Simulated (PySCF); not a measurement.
Finite-field polarisability of Sb⁻ (antimony, charge -1)

[Kr] 4d10 5s2 5p4, high-spin 3P determinant. Calculation: PySCF 2.14, in def2-TZVPPD with the def2 core potential (28 electrons); a scalar-relativistic core potential. Frozen: 4s2 4p6 4d10. Energy changes in a uniform field (μhartree):

```
axis  F (au)        HF       MP2      CCSD   CCSD(T)
   x  0.0016  -105.262  -106.566  -106.846  -107.449
   x  0.0032  -421.105  -426.300  -427.428  -429.836
   y  0.0013   -93.371   -95.565   -96.840   -97.986
   y  0.0026  -373.474  -382.191  -387.311  -391.877
```

By symmetry the remaining axis equals x.

(1) Derive α along x at CCSD(T) from the two fields.

(2) And the mean polarisability at each level?

The polarisability of an anion needs two sets of diffuse s and p functions; this basis lacks them, so these values show the method and not the converged property.

Results:

(1) With ΔE = −αF²/2 − γF⁴/24, α = −(16 ΔE(F) − ΔE(2F))/(6F²) = 83.94 bohr³.

(2) The components xx, yy, zz at CCSD(T) are 83.94, 116.0, 83.94, the third axis being equal by symmetry to one of the two computed. Means: HF 91.65, MP2 93.20, CCSD 93.85, CCSD(T) 94.62 bohr³.
